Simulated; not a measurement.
Coupled-cluster diagnostics for RuCp(CO)2(eta1-allyl) (C10H10O2Ru).

Geometry of the singlet (PBE-D4/def2-SVP):

```csv
atom,x (Å),y (Å),z (Å)
Ru1,-0.3524,-0.2825,-0.4608
C2,-0.0885,-1.9357,-2.0241
C3,-0.6289,-2.5223,-0.8412
C4,0.3371,-2.3558,0.2228
C5,1.4719,-1.6772,-0.3235
C6,1.2165,-1.4005,-1.7040
H7,-0.5728,-1.9038,-3.0077
H8,-1.6011,-3.0226,-0.7545
H9,0.2339,-2.7172,1.2528
H10,2.3740,-1.3904,0.2307
H11,1.9022,-0.9065,-2.4024
C12,-1.8144,0.0298,0.6359
O13,-2.7430,0.1758,1.3250
C14,-0.8431,1.1071,-1.5848
O15,-1.1534,1.9393,-2.3423
C16,0.7987,1.0946,0.7548
C17,0.1447,2.3836,1.0790
C18,-0.3569,2.7345,2.2820
H19,1.7166,1.2534,0.1522
H20,1.0537,0.5319,1.6759
H21,0.0534,3.1048,0.2445
H22,-0.3029,2.0519,3.1475
H23,-0.8454,3.7081,2.4419
```

In the def2 sets Ru takes a core potential; there is no spin–orbit coupling. Correlated methods freeze 12 core orbitals; core or outer-core shells of Ru are correlated, in sets that lack core-valence functions.

Estimate the CCSD(T) correlation energy, the shares of MP2 and (T), T1 and the reference's ⟨S²⟩ for: charge 0, singlet, own geometry in def2-SVP; and the rough time on 2 threads of AMD EPYC 7R13 on a shared host and a share (18 GiB) of an NVIDIA H100 80GB HBM3.


```json
{"state": "charge 0, singlet, own geometry", "basis": "def2-SVP", "correlation (eV)": "-62.949", "MP2 share (%)": "96.3", "(T) share (%)": "4.8", "T1": "0.023", "⟨S²⟩ (pure)": "0.00 (0.00)", "wall time": "8 s", "remarks": "restricted SCF unstable"}
```
Customary marks for T1 are 0.02 (closed shells), 0.045 (open shells) and about 0.05 (3d metals). T1 exceeds 0.02 in 1 of 1 rows and 0.045 in 0; the higher it lies, the less the single-reference result can be trusted.
